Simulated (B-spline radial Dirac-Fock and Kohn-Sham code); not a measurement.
**Bk³⁵⁺: eigenvalues, ΔSCF and the reference**

System: berkelium as Bk³⁵⁺ in the configuration [Kr] 4d10 4f14 5s2.

The density-functional columns are spherical, spin-unpolarised Dirac-Kohn-Sham results without Breit or QED terms: −ε is minus the orbital energy of the initial state and ΔSCF the difference of two total energies. The reference in the last column comes from Dirac-Fock energy differences between relaxed states, corrected for Breit and QED terms. All numbers are from a radial atomic solver, in eV; a selection of levels is shown. For the 1s level of heavy atoms much of the gap between ΔSCF and the reference is the Breit and QED part, -887.7 eV here; for other levels the error of the functional can be larger.

| level | LDA −ε | LDA ΔSCF | Dirac-Fock |
| --- | --- | --- | --- |
| K (1s) | 132749.0 | 133611.0 | 132720.2 |
| L1 (2s) | 26215.0 | 26397.2 | 26417.2 |
| L2 (2p1/2) | 25407.7 | 25643.2 | 25524.7 |
| L3 (2p3/2) | 20412.0 | 20592.2 | 20584.0 |
| M1 (3s) | 7535.3 | 7601.8 | 7672.6 |
| M2 (3p1/2) | 7159.0 | 7230.3 | 7268.0 |
| M3 (3p3/2) | 5987.5 | 6049.6 | 6099.8 |
| M4 (3d3/2) | 5389.2 | 5461.5 | 5476.7 |
| M5 (3d5/2) | 5158.1 | 5227.4 | 5249.4 |
| N1 (4s) | 2745.1 | 2781.1 | 2827.5 |
| N2 (4p1/2) | 2570.7 | 2607.0 | 2640.0 |
| N3 (4p3/2) | 2248.7 | 2281.9 | 2317.1 |
| N4 (4d3/2) | 1970.6 | 2004.4 | 2024.1 |
| N5 (4d5/2) | 1911.4 | 1944.4 | 1964.9 |
| N6 (4f5/2) | 1546.4 | 1581.2 | 1580.9 |
| N7 (4f7/2) | 1529.7 | 1564.2 | 1564.9 |
| O1 (5s) | 1343.7 | 1364.3 | 1350.3 |

For the outermost level NIST gives 1360 ± 70 eV (theoretical); the differences from it are LDA −ε -16.25, LDA ΔSCF +4.31, Dirac-Fock -9.70 eV.

Values without a named source are computed, but for edge energies of neutral atoms, which are taken from tables.
